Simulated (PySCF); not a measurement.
## A series of derivatives of [SiH3]CC=CCl

Parent skeleton `[SiH3:1][CH2:2][CH:3]=[CH:4][Cl:5]`; one hydrogen on atom 1 is replaced by X. Hydrogens on one atom are averaged.

Level of theory: structure optimised with GFN2-xTB, NMR shieldings at PBE0/pcSseg-1/GIAO, in PySCF 2.14 (rapidly exchanging positions averaged, no solvent model, non-relativistic Hamiltonian, one computed conformer).

References, each an isolated molecule treated in the same way: 29Si, 13C, 1H vs TMS; 35Cl vs HCl.

Parent (X = H): Si1 -75.9, C2 13.2, C3 136.6, C4 129.3, Cl5 176.9, H(Si1) 3.85, H(C2) 2.03, H(C3) 6.12, H(C4) 6.06 ppm. Effects are Δδ = δ(X) − δ(H), positive for deshielding.

Question: Give Δδ (ppm) for X = NMe2, CH2CF3, CF=CF2, 2-thienyl, CH2SiH3, propynyl, CHF2, F, COOCH3.

Answer: 
```csv
X,SMILES,Si1,C2,C3,C4,Cl5,H(Si1),H(C2),H(C3),H(C4)
NMe2,CN(C)[SiH2]C/C=C\Cl,+41.4,+4.2,-3.0,-0.3,-3.3,+0.67,+0.21,-0.11,-0.03
CH2CF3,FC(F)(F)C[SiH2]C/C=C/Cl,+30.1,+5.0,-0.2,+2.1,+26.0,+0.41,-0.05,-0.15,+0.15
CF=CF2,FC(F)=C(F)[SiH2]C/C=C/Cl,+27.5,+4.1,-0.7,+2.1,+28.9,+0.78,-0.08,-0.08,+0.09
2-thienyl,Cl/C=C/C[SiH2]c1cccs1,+26.7,+9.1,-1.0,+0.2,+23.5,+0.96,-0.27,-0.29,-1.07
CH2SiH3,[SiH3]C[SiH2]C/C=C\Cl,+35.7,+3.1,+0.7,-0.7,+6.0,+0.47,+0.01,-0.02,+0.03
propynyl,CC#C[SiH2]C/C=C/Cl,+7.8,+7.8,+0.4,-0.3,+21.5,+0.55,-0.30,-0.11,-0.05
CHF2,FC(F)[SiH2]C/C=C/Cl,+27.0,+3.7,-0.4,+1.8,+28.4,+0.31,-0.07,-0.05,+0.13
F,F[SiH2]C/C=C\Cl,+83.3,+8.3,-2.1,+1.0,+8.4,+1.35,+0.06,+0.21,+0.15
COOCH3,COC(=O)[SiH2]C/C=C\Cl,+17.4,+2.0,-3.1,+2.9,+9.7,+0.42,+0.15,-0.04,+0.08
```

Question: Which position responds most, and to which substituents?

Answer: Si1: from +7.8 ppm with propynyl to +83.3 ppm with F.

Time and hardware: 10 timed runs behind this (PBE0/pcSseg-1 NMR shielding; inputs of 12 to 20 atoms) took 23 s to 2.4 min of wall time each (median 47 s), on one thread of Intel Xeon at 2.5 GHz or Intel Xeon at 2.6 GHz. The hosts were shared with other jobs.
